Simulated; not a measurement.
Two isomers of C3H5BrO: A = `C/C=C(\O)Br`, B = `C/C(O)=C/Br`.

Gas-phase electronic energies from the program, PBE0-D4/def2-TZVP geometries. CBS: MP2 limit from def2 TZ/QZ plus the TZ coupled-cluster correction, frozen cores. Double bonds are as drawn, so ΔE can hold a change between cis and trans. DFT in def2-TZVPP. B3LYP here is the variant with VWN-RPA as its local correlation; programs differ in this. For Br outer-core shells are correlated without core-valence functions, which leaves a few kJ/mol of doubt a bond. Scalar relativity is left out up to krypton. One conformer a species, not always the lowest.

Question: Which isomer does CCSD(T)/CBS put lower? Give the gap. (Best estimate.)

Answer: The calculation gave: B, by 24.8 kJ/mol.

Question: Give E(B) − E(A) in kJ/mol with CCSD/def2-TZVPP, B2PLYP, ωB97M-V, B3LYP-D4, PBE0-D4, HF/def2-TZVPP, MP2/def2-TZVPP. (Estimate.)

Answer: Computed: CCSD/def2-TZVPP -25.3, B2PLYP -24.3, ωB97M-V -24.9, B3LYP-D4 -23.5, PBE0-D4 -24.9, HF/def2-TZVPP -28.1, MP2/def2-TZVPP -24.8. None reverses the order clearly.

Largest T1 diagnostic: 0.011.

In def2-TZVPP, CCSD(T) changes the Hartree–Fock value by +3.0 kJ/mol (the triples alone add +0.2 kJ/mol) and MP2 changes it by +3.2 kJ/mol.

Wall-clock times of runs on species here (10 atoms): PBE0-D4/def2-TZVPP single point (2 runs), 3 to 3.4 s each; B97M-V/def2-TZVPP single point, 10 s; PBE0-D4/def2-TZVP relaxation (2 runs), 26 to 30 s each; CCSD(T)/def2-TZVPP single point (2 runs), 3.8 to 4.5 min each. They ran on 4 threads of Arm Neoverse V1 or Arm Neoverse V2. The hosts were shared, so the times are rough. The program was a development build.
